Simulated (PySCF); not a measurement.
Isomers of C4H7B.

All values: PBE0/def2-SVPD (PySCF) at PBE0-D3(BJ)/def2-SVP geometries, gas phase, one conformer each. Core orbitals are frozen in the response; Δα² is half the sum of the squared differences of the principal polarisabilities.

Problem. Rank by polarisability anisotropy Δα, highest first.
A. `CBC#CC`
B. `[BH2:1][CH2:2][C:3]#[C:4][CH3:5]` with H–B1–C2–C3 179° and -1°
C. `[BH2:1]/[CH:2]=[CH:3]\[CH:4]=[CH2:5]` with C2–C3–C4–C5 180°
D. `[BH2:1][C@H:2]1[C@H:3]2[CH2:4][C@@H:5]12` with H–B1–C2–C3 147° and -34°
E. `[BH2:1][C@@H:2]1[CH2:3][C:4]1=[CH2:5]` with H–B1–C2–C3 -175° and 8°

Solution. C (10.17 Å³), A (7.72 Å³), B (6.43 Å³), E (3.30 Å³), D (2.48 Å³).

Problem. Rank by vertical ionisation energy (ΔSCF), highest first.
A. `[BH2:1][C@@H:2]1[CH2:3][C:4]1=[CH2:5]` with H–B1–C2–C3 -175° and 8°
B. `CBC#CC`
C. `[BH2:1][CH2:2][C:3]#[C:4][CH3:5]` with H–B1–C2–C3 179° and -1°

Solution. A (9.76 eV), B (9.39 eV), C (9.18 eV).

Problem. Rank by HOMO–LUMO gap, lowest first.
A. `[BH2:1][C@H:2]1[C@H:3]2[CH2:4][C@@H:5]12` with H–B1–C2–C3 147° and -34°
B. `[BH2:1][C@@H:2]1[CH2:3][C:4]1=[CH2:5]` with H–B1–C2–C3 -175° and 8°
C. `CBC#CC`
D. `[BH2:1]/[CH:2]=[CH:3]\[CH:4]=[CH2:5]` with C2–C3–C4–C5 180°
E. `[BH2:1][CH2:2][C:3]#[C:4][CH3:5]` with H–B1–C2–C3 179° and -1°

Solution. D (4.91 eV), E (5.58 eV), C (5.75 eV), A (5.89 eV), B (6.47 eV).

All values together:

| SMILES | μ (D) | HOMO (eV) | LUMO (eV) | α (Å³) | Δα (Å³) | ΔSCF removal energy (eV) |
| --- | --- | --- | --- | --- | --- | --- |
| B[C@@H]1CC1=C | 1.15 | -7.68 | -1.21 | 9.42 | 3.30 | 9.76 |
| B[C@H]1[C@H]2C[C@@H]12 | 1.62 | -7.13 | -1.24 | 8.54 | 2.48 | 9.23 |
| CBC#CC | 1.64 | -7.32 | -1.57 | 9.99 | 7.72 | 9.39 |
| BCC#CC | 0.55 | -7.02 | -1.44 | 9.53 | 6.43 | 9.18 |
| B/C=C\C=C | 1.95 | -7.30 | -2.40 | 10.94 | 10.17 | 9.22 |

Conformers: `[BH2:1][C@@H:2]1[CH2:3][C:4]1=[CH2:5]` with H–B1–C2–C3 -175° and 8°; `[BH2:1][C@H:2]1[C@H:3]2[CH2:4][C@@H:5]12` with H–B1–C2–C3 147° and -34°; `[BH2:1][CH2:2][C:3]#[C:4][CH3:5]` with H–B1–C2–C3 179° and -1°; `[BH2:1]/[CH:2]=[CH:3]\[CH:4]=[CH2:5]` with C2–C3–C4–C5 180°.

Problem. By how much does the ΔSCF value exceed −ε(HOMO) over the species that have both?

Solution. By 1.91 to 2.15 eV, 2.06 eV on average, over 5 species.

Cost: 5 timed runs behind this (TDDFT PBE0/def2-SVPD; inputs of 12 atoms) needed 34 to 94 s of wall time each (median 48 s), on one thread of Arm Neoverse N1 (where recorded). Some hosts were shared, so the times are rough.
